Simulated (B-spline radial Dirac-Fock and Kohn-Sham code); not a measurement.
# Characteristic X-ray lines: Fm⁶⁷⁺

System: the Fm⁶⁷⁺ ion, [Ar] 3d10 4s2 4p3.

Model: Dirac-Fock ΔSCF + Breit + QED. Program: an atomic code on a B-spline grid. A line energy is the difference of two single-hole energies; the list is a selection of electric-dipole transitions between resolved j subshells. Electron correlation is not included.

```
 line  energy (keV)  wavelength (Å)
 K-M3       136.837        0.090607
 K-L3       121.127         0.10236
L1-M3        22.435         0.55263
L3-N1        19.700         0.62936
L3-M5        16.589         0.74737
L3-M4        16.313         0.76003
L3-M1        13.868         0.89406
```

Values without a named source are computed, but for edge energies of neutral atoms, which are taken from tables.
